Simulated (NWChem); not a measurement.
System: BH₂OClF₂; SMILES of its parts ClB(F)F.O

NWChem input:

```
start job
memory heap 200 mb stack 900 mb global 1100 mb
geometry units angstroms noautosym nocenter noautoz
  B      0.242587     0.230935     0.003117
  F      0.709551     0.766199     1.167027
  F      0.752447     0.771191    -1.139587
  Cl    -0.060689    -1.545201    -0.003755
  O     -1.382426     0.969868    -0.028601
  H     -1.319338     1.607052    -0.771788
  H     -1.396301     1.517388     0.785068
end
basis spherical
  * library def2-svp
end
dft
  xc hfexch
  iterations 150
end
property
  response 1 0.0
end
task dft property
```

Parts of the log:

```
             Northwest Computational Chemistry Package (NWChem) 7.3.0
             --------------------------------------------------------

                             Geometry "geometry" -> ""
                             -------------------------

 Output coordinates in angstroms (scale by  1.889725989 to convert to a.u.)

  No.       Tag          Charge          X              Y              Z
 ---- ---------------- ---------- -------------- -------------- --------------
    1 B                    5.0000     0.24258700     0.23093500     0.00311700
    2 F                    9.0000     0.70955100     0.76619900     1.16702700
    3 F                    9.0000     0.75244700     0.77119100    -1.13958700
    4 Cl                  17.0000    -0.06068900    -1.54520100    -0.00375500
    5 O                    8.0000    -1.38242600     0.96986800    -0.02860100
    6 H                    1.0000    -1.31933800     1.60705200    -0.77178800
    7 H                    1.0000    -1.39630100     1.51738800     0.78506800

 Effective nuclear repulsion energy (a.u.)     231.0647385823

  xc_inp: hfexch multiplicative factor not found.
                              NWChem Property Module
                              ----------------------

                                 NWChem DFT Module
                                 -----------------

 Summary of "ao basis" -> "ao basis" (spherical)
 ------------------------------------------------------------------------------
       Tag                 Description            Shells   Functions and Types
 ---------------- ------------------------------  ------  ---------------------
 B                          def2-svp                 6       14   3s2p1d
 F                          def2-svp                 6       14   3s2p1d
 Cl                         def2-svp                 8       18   4s3p1d
 O                          def2-svp                 6       14   3s2p1d
 H                          def2-svp                 3        5   2s1p

            General Information
            -------------------
          SCF calculation type: DFT
          Wavefunction type:  closed shell.
          No. of atoms     :     7
          No. of electrons :    50
           Alpha electrons :    25
            Beta electrons :    25
          Charge           :     0
          Spin multiplicity:     1
          Use of symmetry is: off; symmetry adaption is: off
          Maximum number of iterations: 150
          AO basis - number of functions:    84
                     number of shells:    38
          Convergence on energy requested:  1.00D-06
          Convergence on density requested:  1.00D-05
          Convergence on gradient requested:  5.00D-04

              XC Information
              --------------
                     Hartree-Fock (Exact) Exchange  1.000

      Superposition of Atomic Density Guess
      -------------------------------------

 Sum of atomic energies:        -758.10224848

      Non-variational initial energy
      ------------------------------

 Total energy =    -759.305244
 1-e energy   =   -1509.436315
 2-e energy   =     519.066332
 HOMO         =      -0.440230
 LUMO         =       0.077212

   convergence    iter        energy       DeltaE   RMS-Dens  Diis-err
 ---------------- ----- ----------------- --------- --------- ---------
 d= 0,ls=0.0,diis     1   -758.7933998648 -9.90D+02  8.09D-03  7.70D-01
 d= 0,ls=0.0,diis     2   -758.8643395530 -7.09D-02  2.46D-03  1.89D-01
 d= 0,ls=0.0,diis     3   -758.8801709680 -1.58D-02  6.29D-04  4.61D-03
 d= 0,ls=0.0,diis     4   -758.8808650076 -6.94D-04  1.76D-04  2.70D-04
 d= 0,ls=0.0,diis     5   -758.8809149524 -4.99D-05  4.90D-05  2.56D-05
  Resetting Diis
 d= 0,ls=0.0,diis     6   -758.8809199603 -5.01D-06  2.06D-05  2.64D-06
 d= 0,ls=0.0,diis     7   -758.8809205880 -6.28D-07  5.33D-06  2.24D-07

         Total DFT energy =     -758.880920587992
      One electron energy =    -1512.201301792742
           Coulomb energy =      582.888688938682
    Exchange-Corr. energy =      -60.633046316277
 Nuclear repulsion energy =      231.064738582346

 Numeric. integr. density =        0.000000000000

                       DFT Final Molecular Orbital Analysis
                       ------------------------------------

 Vector   23  Occ=2.000000D+00  E=-5.296621D-01
              MO Center=  1.6D-02, -9.6D-01, -1.5D-03, r^2= 2.3D+00
   Bfn.  Coefficient  Atom+Function         Bfn.  Coefficient  Atom+Function
  ----- ------------  ---------------      ----- ------------  ---------------
    54      0.469517  4 Cl py                51      0.373335  4 Cl py
     5      0.252742  1 B  py                48      0.220138  4 Cl py
    19     -0.199375  2 F  py                33     -0.199055  3 F  py
     2      0.154564  1 B  s                 22      0.138570  2 F  py
    36      0.138279  3 F  py                45     -0.128142  4 Cl s

[...]

 DFT Linear Response polarizability / au
 Frequency  =       0.0000000 / au
              X              Y              Z
 -----------------------------------------------
 X      19.2190753     -0.3448113     -0.1465927
 Y      -0.3447904     27.8404505     -0.0593747
 Z      -0.1465919     -0.0593802     20.9664796
 -----------------------------------------------
 Eigenvalues =      19.1928133     27.8546346     20.9785576
 Isotropic   =      22.6753351
 Anisotropic =       7.9213782
 -----------------------------------------------

 Magnetic Dipole Response Matrix (nonzero elements):

 Exiting AOResponse driver routine
```

Level: Hartree-Fock/def2-SVP. Structure relaxed at the PBE-D3(BJ)/def2-SVP level.
